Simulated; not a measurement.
Species: Bh. Configuration: [Rn] 5f14 6d5 7s2 (the NIST ground configuration).

Method: Dirac Kohn-Sham, PBE, spin-unpolarised, spherical densities, finite nucleus; open shells fill j = l - 1/2 first; Fermi nuclear charge, rms radius 5.97 fm (estimated from 0.836 A^(1/3) + 0.57 fm); computed with a radial shooting solver on a logarithmic mesh with Libxc functionals.

Energy parts (hartree):
part                        energy
total                  -41792.7760
kinetic                 56862.7809
electron-nucleus      -113162.6173
Hartree                 15147.7951
exchange-correlation     -640.7348

Orbitals (lengths in bohr, moments of r in powers of bohr; <r^-3> diverges for s and p1/2):
orbital  occ.  eigenvalue (hartree)      <r^2>  <r^-3>       <r^4>      <r>
1s1/2       2             -6219.669  0.0001652       -   8.338e-08  0.01070
2s1/2       2             -1235.952   0.002367       -  0.00001033  0.04394
2p1/2       2             -1201.401   0.001554       -   5.528e-06  0.03454
2p3/2       4             -893.0586   0.002704   62090  0.00001446  0.04705
3s1/2       2             -326.5412    0.01551       -   0.0003693   0.1157
3p1/2       2             -309.9256    0.01364       -   0.0003015   0.1074
3p3/2       4             -236.1652    0.01962   16500   0.0006033   0.1297
3d3/2       4             -210.1096    0.01443    2980   0.0003669   0.1108
3d5/2       6             -196.7953    0.01597    2063   0.0004401   0.1171
4s1/2       2             -90.54031    0.07005       -    0.007020   0.2487
4p1/2       2             -82.55448    0.06836       -    0.006841   0.2446
4p3/2       4             -61.93678    0.09294    4727     0.01249   0.2859
4d3/2       4             -49.44635    0.08905   827.3     0.01207   0.2780
4d5/2       6             -45.95994    0.09623   553.5     0.01403   0.2894
4f5/2       6             -29.52309    0.08406   148.0     0.01203   0.2696
4f7/2       8             -28.51814    0.08727   135.2     0.01291   0.2749
5s1/2       2             -22.14506     0.2769       -      0.1067   0.4974
5p1/2       2             -18.68295     0.2902       -      0.1190   0.5080
5p3/2       4             -13.01815     0.3935    1290      0.2191   0.5920
5d3/2       4              -7.96599     0.4568   199.5      0.3089   0.6345
5d5/2       6              -7.14536     0.4961   130.5      0.3652   0.6613
5f5/2       6              -1.36088     0.7987   23.04       1.160   0.8223
5f7/2       8              -1.21095     0.8446   20.52       1.314   0.8447
6s1/2       2              -3.52109      1.246       -       2.209    1.057
6p1/2       2              -2.37952      1.480       -       3.216    1.148
6p3/2       4              -1.36810      2.231   211.2       7.491    1.408
6d3/2       4              -0.18442      5.418   15.26       58.55    2.129
6d5/2       1              -0.12625      6.747   8.683       96.25    2.359
7s1/2       2              -0.25905      9.671       -       149.5    2.916
7p1/2       0              -0.08179      18.46       -       616.7    3.971

The highest occupied level is 6d5/2 at -3.435 eV. The density falls to 0.001 e/bohr^3 at r = 4.71 bohr.

Timing: the run behind this needed 0.22 s of wall time on one thread of Arm Neoverse V2. The host was shared, so the time is rough.
